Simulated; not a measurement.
Species: Tc I. Configuration: [Kr] 4d5 5s2 (the NIST ground configuration).

All-electron calculation, scalar-relativistic Kohn-Sham, AM05, spin-polarised, spherical densities, point nucleus; open shells are filled with parallel spins first (spin-orbit coupling, left out, can overturn this in heavy ions). Program: a radial shooting solver on a logarithmic mesh with Libxc functionals.

Energy parts (hartree):
| part | energy |
|---|---|
| total | -4281.60340 |
| kinetic | 4420.12018 |
| electron-nucleus | -10323.45154 |
| Hartree | 1745.93177 |
| exchange-correlation | -124.20380 |

Orbitals (lengths in bohr, moments of r in powers of bohr):
orbital	occ.	eigenvalue (hartree)	<r>
1s up	1	-765.9224	0.03431
1s down	1	-765.9223	0.03431
2s up	1	-109.2941	0.1497
2s down	1	-109.2717	0.1497
2p up	3	-97.85623	0.1304
2p down	3	-97.83913	0.1304
3s up	1	-19.00945	0.4160
3s down	1	-18.99526	0.4159
3p up	3	-15.25769	0.4169
3p down	3	-15.24184	0.4167
3d up	5	-9.17834	0.3993
3d down	5	-9.15569	0.3990
4s up	1	-2.72852	1.060
4s down	1	-2.61783	1.054
4p up	3	-1.70419	1.176
4p down	3	-1.58488	1.168
4d up	5	-0.28773	1.694
4d down	0	-0.16714	1.815
5s up	1	-0.20469	3.172
5s down	1	-0.15588	3.534

The highest occupied level is 5s down at -4.242 eV. The configuration is held as typed, so some empty levels lie below it. Summed over all electrons, <r^2> = 59.11 bohr^2, which gives a Langevin (diamagnetic) susceptibility term of -46.8 x 10^-6 cm^3/mol. For comparison, the ionisation energy in NIST's Atomic Spectra Database is 7.119 eV (measured). In exact Kohn-Sham theory the highest level is minus the ionisation energy, but local and semilocal functionals leave it too shallow, through self-interaction and a potential that decays too fast; potentials with the right tail come closer. The density falls to 0.001 e/bohr^3 at r = 4.75 bohr. Spin moment in Bohr magnetons: 5.

The run behind this took 0.21 s on one thread (processor not recorded).
